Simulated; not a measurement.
The numbers below are computed, except where a source is named.
Rf5+, configuration [Rn] 5f13. Code: a radial shooting solver on a logarithmic mesh with Libxc functionals. Model: scalar-relativistic Kohn-Sham, r2SCAN, spin-polarised, spherical densities, finite nucleus; open shells are filled with parallel spins first (spin-orbit coupling, left out, can overturn this in heavy ions); meta-GGA in the generalised Kohn-Sham scheme; Fermi nuclear charge, rms radius 5.95 fm (estimated from 0.836 A^(1/3) + 0.57 fm).

Radial electron density D(r) = 4 pi r^2 rho(r):

r (bohr)  D(r) (e/bohr)    spin D(r)
0.001544          68.54  -0.00000846
0.002059          89.51   -0.0000110
0.002747          112.6   -0.0000139
0.003664          134.7   -0.0000175
0.004886          151.5   -0.0000228
0.006517          157.7   -0.0000330
0.008692          151.6   -0.0000554
0.01159           139.2    -0.000103
0.01559           136.7    -0.000195
0.02079           159.4    -0.000331
0.02773           197.4    -0.000474
0.03698           211.9    -0.000321
0.04932           184.8      0.00196
0.06579           169.2       0.0149
0.08774           201.0       0.0636
0.117             197.1        0.185
0.1573            142.3        0.358
0.2099            151.0        0.385
0.2799            144.6        0.129
0.3733            77.72       0.0197
0.4979            58.91        0.612
0.6641            54.12         1.32
0.8857            33.51         1.22
1.181             18.70        0.608
1.588             7.743        0.150
2.118             1.701       0.0143
2.825            0.1479   -0.0000614
3.768          0.003835   -0.0000340

D(r) has 5 maxima, at r = 0.00652, 0.0352, 0.101, 0.240, 0.552 bohr, and minima at 0.0140, 0.0622, 0.173, 0.475 bohr, inside which lie 1.80, 10.65, 30.26, 63.04 electrons.

Timing: the calculation behind this took 0.28 s of wall time on one thread (processor not recorded).
